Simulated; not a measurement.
Relaxed structures of CH4B2O, closed shell (PBE0-D4/def2-TZVP; forces vanish, vibrations not checked; lower isomers may exist, and structures with a doubtful reference or unclear bonds are left out; Å). Computed with an electronic-structure code (basis: def2-TZVPP); correlated methods freeze the cores.

Rank them by CCSD(T) energy, lowest first, and give each one's height above the lowest. Links in brackets join atoms within 1.22 times the sum of their covalent radii (1.1 for two metals). (Judge from chemistry; the value comes from the calculation.)
A.
CH₄B₂O ([BH]1[BH]2[OH][CH]12)
```
8
angstrom
B -0.3083 0.8385 0.4950
C 0.6374 0.5971 -0.5832
O 1.3855 -0.6665 -0.1538
B -0.0990 -0.7291 0.2627
H -1.1091 1.6918 0.6727
H 0.9298 0.8573 -1.5948
H -0.6502 -1.7369 -0.0563
H 1.5555 -1.2526 -0.9110
```
B.
CH₄B₂O ([BH][C][O][BH3])
```
8
angstrom
B -0.3429 1.8638 -0.0285
C 0.1087 0.5633 -0.1202
O 0.5341 -0.5520 -0.2259
B -0.0441 -1.8720 0.4177
H -0.7368 2.9599 0.0583
H 0.9210 -2.2868 1.0276
H -0.2101 -2.5677 -0.5641
H -1.0164 -1.5665 1.0546
```
C.
CH₄B₂O ([BH][CH][O][BH2])
```
8
angstrom
B -0.3577 1.5053 0.0778
C 0.5751 0.6607 -0.5231
O 0.7090 -0.7086 -0.4467
B -0.1486 -1.4294 0.2979
H -1.0811 2.3149 0.5239
H 1.3296 1.1245 -1.1581
H 0.0051 -2.6121 0.3355
H -1.0313 -0.8553 0.8930
```
D.
CH₄B₂O ([BH2][O][B][CH2])
```
8
angstrom
B 0.1031 0.5976 -0.1542
C 0.2993 1.9318 -0.4724
O -0.0793 -0.6446 0.1419
B -0.2709 -1.9419 0.4521
H -0.3562 2.7100 -0.1011
H 1.1165 2.2539 -1.1060
H 0.4940 -2.7422 0.0049
H -1.1947 -2.2174 1.1566
```

Computed: D (0.00 kcal/mol), C (49.67 kcal/mol), A (64.37 kcal/mol), B (109.39 kcal/mol). Heights count from the lowest.

No T1 diagnostic of these runs exceeds 0.024. The restricted Hartree–Fock reference is unstable towards an unrestricted one at one or more of these structures.

For scale, one of the runs: CCSD(T)/def2-TZVPP, 180 basis functions, launched by `dft run in.yaml --threads 2 --pin off --events-out ev --progress --plain --max-ram 4352MiB`. The run took 26 s on 2 CPU threads of an Intel Xeon Platinum 8375C (shared host), with 1.8 GiB of host memory at its peak.
